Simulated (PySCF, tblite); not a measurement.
Isomers of C5H10NOSi (doublet state). Method: GFN2-xTB as coded in tblite; computed harmonic values from a numerical Hessian at the method's own geometry, unscaled. This tight-binding method is rough: wavenumbers can miss measured ones by several per cent, in bad cases by 10 to 20. Modes of hydrogen on silicon can be 10 to 20 % off. One conformer each. Open shells enter through the occupations alone, without spin polarisation, and single modes of such species can be off by tens of per cent.

Electronic energies: B3LYP/pcH-1 single points on the GFN2-xTB geometries (PySCF, gas phase).

| SMILES | electronic energy, lowest = 0 (kcal/mol) |
| --- | --- |
| C[C@@H]1[CH]C[SiH2]N1C=O | 10.5 |
| C=N[Si]1CCCCO1 | 9.5 |
| [H]/[C]=N\[Si@@H]1CCCCO1 | 6.0 |
| C[C@@H]1C[CH][SiH2]N1C=O | 9.0 |
| C[C@@H]1CC[SiH]N1C=O | 0.0 |

How do GFN2-xTB zero-point energies change the relative energies?

```json
{"SMILES": "C[C@@H]1CC[SiH]N1C=O", "ZPE (kcal/mol)": "90.3", "of it from modes above 1550 cm⁻¹": "44.0", "electronic (kcal/mol)": "0.0", "with ZPE, lowest = 0 (kcal/mol)": "0.0", "lowest mode (cm⁻¹)": "60", "rings": "1"}
{"SMILES": "[H]/[C]=N\\[Si@@H]1CCCCO1", "ZPE (kcal/mol)": "88.7", "of it from modes above 1550 cm⁻¹": "43.9", "electronic (kcal/mol)": "6.0", "with ZPE, lowest = 0 (kcal/mol)": "4.5", "lowest mode (cm⁻¹)": "63", "rings": "1"}
{"SMILES": "C[C@@H]1C[CH][SiH2]N1C=O", "ZPE (kcal/mol)": "86.7", "of it from modes above 1550 cm⁻¹": "42.8", "electronic (kcal/mol)": "9.0", "with ZPE, lowest = 0 (kcal/mol)": "5.4", "lowest mode (cm⁻¹)": "68", "rings": "1"}
{"SMILES": "C=N[Si]1CCCCO1", "ZPE (kcal/mol)": "90.9", "of it from modes above 1550 cm⁻¹": "42.6", "electronic (kcal/mol)": "9.5", "with ZPE, lowest = 0 (kcal/mol)": "10.1", "lowest mode (cm⁻¹)": "33", "rings": "1"}
{"SMILES": "C[C@@H]1[CH]C[SiH2]N1C=O", "ZPE (kcal/mol)": "86.0", "of it from modes above 1550 cm⁻¹": "43.0", "electronic (kcal/mol)": "10.5", "with ZPE, lowest = 0 (kcal/mol)": "6.3", "lowest mode (cm⁻¹)": "39", "rings": "1"}
```

The zero-point energies span 4.9 kcal/mol, from `C[C@@H]1[CH]C[SiH2]N1C=O` to `C=N[Si]1CCCCO1`. The lowest isomer stays, but the order above it changes.

And how do the electronic energies of GFN2-xTB itself compare?

`C[C@@H]1CC[SiH]N1C=O` 0.0; `[H]/[C]=N\[Si@@H]1CCCCO1` 9.6; `C[C@@H]1C[CH][SiH2]N1C=O` 6.6; `C=N[Si]1CCCCO1` 0.9; `C[C@@H]1[CH]C[SiH2]N1C=O` 10.7 kcal/mol, lowest = 0. Against the energies above, taken from the same isomer `C[C@@H]1CC[SiH]N1C=O`, the largest difference is 8.6 kcal/mol.

What do entropy and thermal enthalpy add at 298.15 K and 1 bar (rigid rotor, harmonic oscillator, one conformer each)?

| SMILES | point group | symmetry number | S (cal/(mol K)) | H − H(0) (kcal/mol) | ZPE + H − H(0) − TS (kcal/mol) |
| --- | --- | --- | --- | --- | --- |
| C[C@@H]1CC[SiH]N1C=O | C1 | 1 | 93.0 | 6.18 | 68.7 |
| [H]/[C]=N\[Si@@H]1CCCCO1 | C1 | 1 | 95.3 | 6.45 | 66.7 |
| C[C@@H]1C[CH][SiH2]N1C=O | C1 | 1 | 94.7 | 6.47 | 65.0 |
| C=N[Si]1CCCCO1 | C1 | 1 | 96.7 | 6.45 | 68.5 |
| C[C@@H]1[CH]C[SiH2]N1C=O | C1 | 1 | 97.6 | 6.72 | 63.7 |

S holds R ln(2S + 1) for the spin.

Wall time of the runs with 18 atoms in the input: PySCF (5 runs), 1.7 to 2.2 min each. They ran on one thread of various Arm Neoverse and Intel Xeon processors. The times give a sense of scale. The hosts were shared with other jobs.
